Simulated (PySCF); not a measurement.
Levels of Lr⁷²⁺ from EOM-EA-GCCSD

Reference: closed-shell Lr⁷³⁺, [Ar] 3d10 4s2; one electron is added. Calculated with PySCF 2.14, two-component X2C-1e with screened spin-orbit coupling, an even-tempered Gaussian basis (17 s from 6.7 bohr⁻², ratio 2.6; 16 p from 8.7 bohr⁻², ratio 2.6; 10 d from 8.7 bohr⁻², ratio 2.6; 6 f from 9 bohr⁻², ratio 2.8); frozen [Ar]; the 84 highest virtual spinors dropped; of the others 68 kept and the rest restored at second order. No Breit or QED terms. Binding energies in eV.

```tsv
level	Koopmans	second order	EOM-CCSD
4p1/2	6027.6	6029.0	6028.6
4p3/2	5433.9	5436.0	5436.0
```

For comparison, the ionisation energy of Lr⁷²⁺ is 6030 ± 70 eV (theoretical estimate listed by NIST; NIST Atomic Spectra Database, ionization energies).

Run time: the PySCF run behind this took 12 s of wall time on one thread of Arm Neoverse V2. The host was shared with other jobs. Work shared with other runs, such as the integrals, isn't counted.
